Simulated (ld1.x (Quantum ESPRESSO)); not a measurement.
**Building the PAW potential for Mn (Z = 25) (PBE, scalar-relativistic).**

Input for ld1.x (Quantum ESPRESSO) 7.5:

```
&input
   title='Mn', zed=25., rel=1, dft='PBE', iswitch=3,
   config='[Ar] 3d5 4s1 4p0',
   nld=3, rlderiv=3.50, eminld=-3.0, emaxld=5.0, deld=0.02
 /
 &inputp
   pseudotype=3, lpaw=.true., tm=.true., lloc=-1, rcloc=1.75,
   nlcc=.true., new_core_ps=.true., rcore=1.45,
   which_augfun='BESSEL', rmatch_augfun=1.35,
   file_pseudopw='Mn.UPF', file_wfcaegen='ae.wfc', file_wfcncgen='nc.wfc', file_beta='beta', file_chi='chi', file_wfcusgen='us.wfc'
 /
6
4S  1  0   1.00   0.00  1.60  1.75  0.0
4S  1  0   0.00   0.10  1.60  1.75  0.0
4P  2  1   0.00   0.00  2.80  3.20  0.0
4P  2  1   0.00   0.55  2.80  3.20  0.0
3D  3  2   5.00   0.00  1.65  1.80  0.0
3D  3  2   0.00  -0.30  1.65  1.80  0.0
 &test
   configts(1)='3d5 4s1 4p0'
 /
```

Command:

```bash
ld1.x < Mn.in > Mn.out
```

Resulting log (shortened: banner, matrices, multipoles, cross overlaps and the repeated all-electron block are left out):

```
[... start of the log left out ...]
       Zero norm: self consistency problem; state:  2 (l=  0, j=0.0)
       Zero norm: self consistency problem; state:  2 (l=  0, j=0.0)

       Warning: n=3, l=2 expected 0 nodes, found 1
       Setting wfc to zero for this iteration
       (This warning will only be printed once per wavefunction)

       Zero norm: self consistency problem; state:  2 (l=  0, j=0.0)
       Zero norm: self consistency problem; state:  2 (l=  0, j=0.0)
       Zero norm: self consistency problem; state:  2 (l=  0, j=0.0)
       Zero norm: self consistency problem; state:  2 (l=  0, j=0.0)
       Zero norm: self consistency problem; state:  2 (l=  0, j=0.0)
       Zero norm: self consistency problem; state:  2 (l=  0, j=0.0)
       Zero norm: self consistency problem; state:  2 (l=  0, j=0.0)
       Zero norm: self consistency problem; state:  2 (l=  0, j=0.0)
       Zero norm: self consistency problem; state:  2 (l=  0, j=0.0)
       Zero norm: self consistency problem; state:  2 (l=  0, j=0.0)
       Zero norm: self consistency problem; state:  2 (l=  0, j=0.0)
       Zero norm: self consistency problem; state:  2 (l=  0, j=0.0)
       Zero norm: self consistency problem; state:  2 (l=  0, j=0.0)
       Zero norm: self consistency problem; state:  2 (l=  0, j=0.0)
       Zero norm: self consistency problem; state:  2 (l=  0, j=0.0)
       Zero norm: self consistency problem; state:  2 (l=  0, j=0.0)
       Zero norm: self consistency problem; state:  2 (l=  0, j=0.0)
       Zero norm: self consistency problem; state:  2 (l=  0, j=0.0)
       Zero norm: self consistency problem; state:  2 (l=  0, j=0.0)
       Zero norm: self consistency problem; state:  2 (l=  0, j=0.0)
       Zero norm: self consistency problem; state:  2 (l=  0, j=0.0)
       Zero norm: self consistency problem; state:  2 (l=  0, j=0.0)

 %%%%%%%%%%%%%%%%%%%%%%%%%%%%%%%%%%%%%%%%%%%%%%%%%%%%%%%%%%%%%%%%%%%%%%%%%%%%%%
     Error in routine run_pseudo (1):
     Errors in PS-KS equation
 %%%%%%%%%%%%%%%%%%%%%%%%%%%%%%%%%%%%%%%%%%%%%%%%%%%%%%%%%%%%%%%%%%%%%%%%%%%%%%

     stopping ...
```

The run stopped because the pseudo-atom solver did not find the valence states with the expected number of nodes, which is the usual sign of a ghost state.

The run took about 0.68 s on one core of a shared server CPU.
